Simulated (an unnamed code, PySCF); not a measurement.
perfluoro-THF (C₄F₈O), SMILES FC1(F)OC(F)(C(C1(F)F)(F)F)F.

Geometry: ωB97X-D3(BJ)/def2-SVP. Other conformers were not sampled.

Vertical ionisation energy (IE) and electron affinity (EA) in eV. Rows of orbital energies are one-electron estimates. Where ΔSCF, EOM or ADC give a negative EA the extra electron is unbound and the value depends on the basis.

```json
[
 {"level": "−ε(HOMO), −ε(LUMO), M06-2X/def2-SVP (PySCF)", "IE": "11.86", "EA": "-1.47"},
 {"level": "ΔSCF, PBE0/def2-SVPD (unnamed code), final states of multiplicity 2 and 2", "IE": "12.60", "EA": "-1.46"}
]
```

### Question
What vertical singlet–triplet gap does ΔSCF give with PBE0/def2-SVPD (unnamed code)? (An estimate is asked for; the answer gives what the named calculation found.)

### Answer
8.20 eV (triplet above singlet where positive).
